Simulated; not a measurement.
Values are calculated unless marked as measured or tabulated.
All-electron atom: Db12+ in [Xe] 4f14 5d10 5f(5/2: 6, 7/2: 6) 6s1 6p(1/2: 2, 3/2: 0) (not the ground configuration).

Level of theory: Dirac Kohn-Sham, PBE, spin-unpolarised, spherical densities, finite nucleus; Fermi nuclear charge, rms radius 5.96 fm (estimated from 0.836 A^(1/3) + 0.57 fm) (a radial shooting solver on a logarithmic mesh with Libxc functionals).

Energy parts (hartree):
total: -39675.9641
kinetic: 53076.8570
electron-nucleus: -105899.7405
Hartree: 13756.4139
exchange-correlation: -609.4945

Orbitals (lengths in bohr, moments of r in powers of bohr; r(max) is where P^2 peaks):
orbital  occ.  eigenvalue (hartree)  <1/r>    r(max)  small-component weight
1s1/2       2             -5927.003  159.1  0.006218                1.75e-01
2s1/2       2             -1173.808  41.68   0.03911                4.24e-02
2p1/2       2             -1139.993  41.91   0.02654                4.28e-02
2p3/2       4             -861.7313  26.61   0.03734                3.38e-02
3s1/2       2             -313.8905  14.85    0.1115                1.48e-02
3p1/2       2             -297.7782  14.82    0.1021                1.49e-02
3p3/2       4             -231.4974  10.75    0.1232                1.22e-02
3d3/2       4             -206.2346  10.65   0.09369                1.21e-02
3d5/2       6             -194.0342  9.962   0.09902                1.15e-02
4s1/2       2             -91.43768  6.359    0.2470                5.66e-03
4p1/2       2             -83.75844  6.264    0.2416                5.57e-03
4p3/2       4             -65.36698  4.875    0.2809                4.54e-03
4d3/2       4             -53.32862  4.705    0.2671                4.32e-03
4d5/2       6             -50.16790  4.461    0.2776                4.10e-03
4f5/2       6             -34.31578  4.236    0.2294                3.75e-03
4f7/2       8             -33.41264  4.144    0.2339                3.65e-03
5s1/2       2             -27.46960  2.917    0.4972                2.05e-03
5p1/2       2             -24.17722  2.810    0.5045                1.94e-03
5p3/2       4             -19.17132  2.276    0.5804                1.54e-03
5d3/2       4             -14.33964  2.071    0.6067                1.32e-03
5d5/2       6             -13.59714  1.974    0.6292                1.24e-03
6s1/2       1              -9.85431  1.332    0.9932                6.26e-04
6p1/2       2              -8.67482  1.245     1.045                5.60e-04
5f5/2       6              -8.00678  1.603    0.6997                8.58e-04
5f7/2       6              -7.86170  1.569    0.7124                8.30e-04
6p3/2       0              -7.49263  1.052     1.199                4.50e-04

The highest occupied level is 5f7/2 at -213.93 eV. Summed over all electrons, <r^2> = 24.23 bohr^2, which gives a Langevin (diamagnetic) susceptibility term of -19.2 x 10^-6 cm^3/mol. The density falls to 0.001 e/bohr^3 at r = 2.27 bohr. The electron density at the nucleus is 1.877e+07 e/bohr^3.

Time and hardware: the run behind this took 0.29 s (wall time) on one thread (processor not recorded).
